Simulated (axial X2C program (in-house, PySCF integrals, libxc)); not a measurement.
Values are calculated unless marked as measured or tabulated.
**AcO⁺: input and output of an EOM-EE-CCSD run**

Program: an in-house all-electron X2C program for linear molecules (integrals from PySCF).

Input and command:
```json
{"zs": [89, 8], "q": 1, "bas": ["dyall-cv3z", "dyall-av3z"], "r0": 2.1, "eom": "ee", "thr": -2.0, "nmax": 88}
```
```bash
python soeom.py task.json out
```

Keys: zs atomic numbers; q charge; bas basis sets; r0 starting distance in Å; eom kind of EOM run; thr threshold in hartree for freezing inner shells (an s shell follows its p shell); nmax most natural virtual spinors.

Output at R = 1.898 Å (near the PBE0 minimum at charge 1 of the determinant lowest at the starting distance; the state shown can have its own minimum elsewhere), reference AcO⁺:

```
two-component X2C + atomic mean field  HF
basis functions 256  fitting functions 1224  grid points 5078
iter        total energy     max residual
   1     -25800.040591249     1.33e+00
   2     -25800.078723155     1.00e-02
   3     -25800.079240590     8.59e-02
   4     -25800.080234890     5.97e-03
   5     -25800.080248233     9.81e-04
   6     -25800.080250706     7.86e-04
   7     -25800.080251058     5.49e-05
   8     -25800.080251143     1.09e-04
   9     -25800.080251157     1.74e-05
  10     -25800.080251158     5.32e-06
  11     -25800.080251159     3.06e-06
  12     -25800.080251159     4.68e-07
converged
one-electron -35425.28029887  Coulomb 9912.15155667  exact exchange -458.35749796  xc functional 0.00000000  nuclear repulsion 198.51115605  atomic mean-field constant -27.10516704
correlated 16  virtual 336  natural virtual 88  E(MP2) -0.474649540  MP2 remainder -0.092478575
iter   CCSD correlation   residual
   1     -0.358821075   2.02e-01
   2     -0.372271949   1.26e-01
   3     -0.375992772   2.88e-02
   4     -0.376725080   1.36e-02
   5     -0.376747079   5.04e-03
   6     -0.376764070   2.51e-03
   7     -0.376758874   1.25e-03
   8     -0.376739914   7.58e-04
   9     -0.376764443   4.31e-04
  10     -0.376757573   1.99e-04
  11     -0.376760989   9.22e-05
  12     -0.376761115   4.61e-05
  13     -0.376760619   2.20e-05
  14     -0.376760578   1.18e-05
  15     -0.376760528   6.86e-06
  16     -0.376760488   3.07e-06
  17     -0.376760488   1.52e-06
(T) -0.013587193  T1 0.0329  D1 0.0575  max T2 0.031
EOM-EE-CCSD roots
2*Omega      energy/Eh   energy/eV  one-particle weight
    0       0.11419830      3.1075      0.922
    0       0.11833545      3.2201      0.918
    0       0.14938002      4.0648      0.916
    0       0.14949123      4.0679      0.916
    0       0.18465135      5.0246      0.922  not converged
    2       0.11429507      3.1101      0.922
    2       0.14581615      3.9679      0.916
    2       0.15118490      4.1140      0.914
    2       0.15769816      4.2912      0.919
    4       0.14480014      3.9402      0.917
    4       0.15894801      4.3252      0.918
    4       0.16747029      4.5571      0.917
    6       0.16559824      4.5062      0.920
```
T1 in the output is the amplitude norm over the root of the electron number; divide by √2 for the Lee–Taylor value.

Reference electrons by ω block (each with its −ω partner): 1/2: 28, 3/2: 14, 5/2: 5, 7/2: 1. Root energies count from the CCSD energy of the reference. All roots sought are printed; those with a small one-particle weight need a further excitation, are placed far too high, and may in truth lie low or lowest. Inner shells are frozen, and levels at this size can be off by some tenths of an eV.

The calculation behind this (2 atoms in its input) needed 86 s (wall time) on one thread of Intel Xeon 6975P-C (Granite Rapids). The host was shared with other jobs.
